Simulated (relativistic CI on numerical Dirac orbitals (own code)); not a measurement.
**Forbidden lines of Rn³⁵⁺**

Method of calculation: Dirac-Coulomb-Breit CI, separate exchange-only KLI orbitals for each configuration, model QED, unscaled Slater integrals (own radial code, finite nucleus).

Configuration list (outside the closed core [Ar] 3d10 4p6 4d10): 4s²4f⁵, 4s²4f⁴5s, 4s²4f⁴5p, 4s²4f³5s², 4s²4f³5s5p, 4s4f⁶, 4s²4f³5p², 4s²4f⁴6s. Levels of other configurations are missing.

```csv
λ vac (Å),Lower,Upper,Type,A (s⁻¹),gf,Branching (%)
840.52,4s²4f⁵ ⁶H°5/2 [1],4s²4f⁵ ⁶F°5/2 [12],M1,1.36e+03,8.61e-07,11.4
874.54,4s²4f⁵ ⁶H°7/2 [2],4s²4f⁵ ²G°7/2 [24],M1,1.59e+03,1.46e-06,16.2
991.75,4s²4f⁵ ⁶H°5/2 [3],4s²4f⁵ ²G°7/2 [24],M1,5.27e+03,6.21e-06,53.5
1128.5,4s²4f⁵ ⁶H°7/2 [2],4s²4f⁵ ⁴P°5/2 [17],M1,1.23e+03,1.41e-06,12.4
1152.3,4s²4f⁵ ⁶H°9/2 [6],4s²4f⁵ ²G°7/2 [24],M1,1.89e+03,3.01e-06,19.2
1175.6,4s²4f⁵ ⁶H°7/2 [2],4s²4f⁵ ⁴I°9/2 [15],M1,9.12e+03,1.89e-05,81.9
1198.7,4s²4f⁵ ⁶F°3/2 [4],4s²4f⁵ ²P°1/2 [21],M1,8.15e+03,3.51e-06,82.1
1291.4,4s²4f⁵ ⁶H°9/2 [6],4s²4f⁵ ⁴G°7/2 [22],M1,3.16e+03,6.31e-06,43.7
1320.6,4s²4f⁵ ⁶H°7/2 [2],4s²4f⁵ ⁶F°5/2 [12],M1,4.15e+03,6.51e-06,35.0
1331.5,4s²4f⁵ ⁶H°5/2 [3],4s²4f⁵ ⁴P°5/2 [17],M1,8.24e+03,1.31e-05,83.2
1429.5,4s²4f⁵ ⁴I°13/2 [10],4s²4f⁵ ⁴L°15/2 [25],M1,2.13e+03,1.04e-05,77.5
1433.3,4s²4f⁵ ⁶F°3/2 [4],4s²4f⁵ ⁴F°3/2 [16],M1,2.98e+03,3.67e-06,29.8
1569.6,4s²4f⁵ ⁶H°9/2 [6],4s²4f⁵ ⁴K°11/2 [19],M1,2.83e+03,1.25e-05,58.3
1605.7,4s²4f⁵ ⁶F°1/2 [5],4s²4f⁵ ⁴F°3/2 [16],M1,5.97e+03,9.23e-06,59.6
1607.5,4s²4f⁵ ⁶H°5/2 [3],4s²4f⁵ ⁶F°5/2 [12],M1,1.54e+03,3.58e-06,13.0
1624.9,4s²4f⁵ ⁶H°5/2 [1],4s²4f⁵ ⁶F°3/2 [4],M1,2.28e+03,3.61e-06,99.8
1631.6,4s²4f⁵ ²L°15/2 [7],4s²4f⁵ ⁴M°17/2 [20],M1,4.00e+03,2.87e-05,98.5
1688.9,4s²4f⁵ ⁶F°7/2 [9],4s²4f⁵ ⁴G°7/2 [22],M1,2.17e+03,7.43e-06,30.1
1739.1,4s²4f⁵ ⁶H°9/2 [6],4s²4f⁵ ⁴I°9/2 [15],M1,1.71e+03,7.78e-06,15.4
1741.2,4s²4f⁵ ⁶F°3/2 [4],4s²4f⁵ ⁶F°5/2 [12],M1,4.39e+03,1.20e-05,37.1
1761.6,4s²4f⁵ ⁶H°5/2 [1],4s²4f⁵ ⁶H°5/2 [3],M1,4.28e+03,1.19e-05,99.4
1853.4,4s²4f⁵ ⁶H°9/2 [6],4s²4f⁵ ⁴G°11/2 [13],M1,1.62e+03,1.00e-05,83.2
2050.9,4s²4f⁵ ⁶H°11/2 [8],4s²4f⁵ ⁴K°11/2 [19],M1,1.93e+03,1.46e-05,39.8
2068.8,4s²4f⁵ ⁶H°11/2 [8],4s²4f⁵ ⁴L°13/2 [18],M1,1.72e+03,1.55e-05,43.0
2184.0,4s²4f⁵ ⁶H°7/2 [2],4s²4f⁵ ⁶F°7/2 [9],M1,7.14e+02,4.09e-06,30.8
2265.8,4s²4f⁵ ²L°15/2 [7],4s²4f⁵ ⁴M°15/2 [14],M1,3.30e+03,4.06e-05,87.5
2312.0,4s²4f⁵ ⁶H°5/2 [1],4s²4f⁵ ⁶H°7/2 [2],M1,4.29e+03,2.75e-05,100.0
2438.6,4s²4f⁵ ⁴I°13/2 [10],4s²4f⁵ ⁴L°13/2 [18],M1,2.27e+03,2.83e-05,56.5
3098.5,4s²4f⁵ ⁶H°5/2 [3],4s²4f⁵ ⁶F°7/2 [9],M1,1.37e+03,1.58e-05,59.1
3628.5,4s²4f⁵ ⁶H°7/2 [2],4s²4f⁵ ⁶H°9/2 [6],M1,1.36e+03,2.69e-05,100.0
```

Terms are leading LS components. Brackets give the number of a level in order of energy, since labels repeat. The list gives strong lines, with weight on those to low levels, among the lowest 200 of 2907 levels, so that lines to higher ones, which can be the strongest, are missing. Levels whose partners in the same complex of configurations lie outside the list can be far off, and so can their lines. Rates are taken at the computed energies, electric ones in the length gauge.

At this charge energies of transitions that change n are usually good to better than 1 %, and those within a shell (Δn = 0) to a few per cent. Terms inside the open d or f shell come out 10 to 20 % too wide with unscaled integrals.

LS names give the leading component of a level, which can be under half, so a name can repeat, a term be missing and a line seem to break the LS rules.

The calculation behind this needed 1.2 s of wall time on one thread (processor not recorded).
